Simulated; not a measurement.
Consider the formal exchange of groups at the Si–N bond: `C[Si](N)(F)Cl` + `N#CCCO` → `C[Si](F)(Cl)C#N` + `NCCO`.

Program: an electronic-structure code. Geometries: PBE0-D4/def2-TZVP. ΔE: electronic, gas phase. CBS: MP2 limit from def2 TZ/QZ plus the TZ coupled-cluster correction, frozen cores. This one scheme is used for every species. DFT in def2-TZVPP. B3LYP here is the variant with VWN-RPA as its local correlation; programs differ in this. Each species was taken in one conformer, which may not be the lowest.

```json
{"level": "LDA (SPW92)", "ΔE (kcal/mol)": "25.3"}
{"level": "BLYP-D4", "ΔE (kcal/mol)": "22.9"}
{"level": "B97M-V", "ΔE (kcal/mol)": "24.0"}
{"level": "B3LYP-D4", "ΔE (kcal/mol)": "24.0"}
{"level": "r2SCANh-D4", "ΔE (kcal/mol)": "24.9"}
{"level": "BHLYP-D4", "ΔE (kcal/mol)": "24.9"}
{"level": "HF/def2-SVP", "ΔE (kcal/mol)": "23.4"}
{"level": "MP2/def2-QZVPP", "ΔE (kcal/mol)": "23.8"}
```

Problem. What does CCSD(T)/CBS give? (An estimate is asked.)

Solution. Computed: +23.2 kcal/mol. The listed levels differ from it by 2.1, -0.3, 0.8, 0.8, 1.7, 1.7, 0.2, 0.6 kcal/mol.

Largest T1 diagnostic among the species: 0.012.

In def2-TZVPP, CCSD(T) changes the Hartree–Fock value by −2.4 kcal/mol (the triples alone add −0.4 kcal/mol) and MP2 changes it by −1.6 kcal/mol. Leaving LDA and LC-ωPBE aside and taking each functional with its dispersion term where it has one, the values, not all of them listed here, spread over 2.6 kcal/mol, from revPBE-D4 to r2SCAN0-D4. LDA lies +1.9 kcal/mol from PBE without D4.

CCSD(T)/CBS has its own doubt, a few kJ/mol and more with outer-core shells, so smaller differences from it don't rank the levels.

Wall-clock times of runs on species here (9 to 11 atoms): revPBE-D4/def2-TZVPP single point (4 runs), 1.2 to 4.2 s each on 2 to 4 threads; LC-wPBE/def2-TZVPP single point (2 runs), 3.7 to 7 s each on 2 threads; B97M-V/def2-TZVPP single point (4 runs), 4.6 to 18 s each on 2 to 4 threads; PBE0-D4/def2-TZVP vibrational analysis (4 runs), 87 s to 4.9 min each on 2 to 4 threads, plus one NVIDIA H100 GPU for one of the runs. The processor was AMD EPYC 7R13 (where recorded). Some hosts and some GPUs were shared, and the program was a development build.
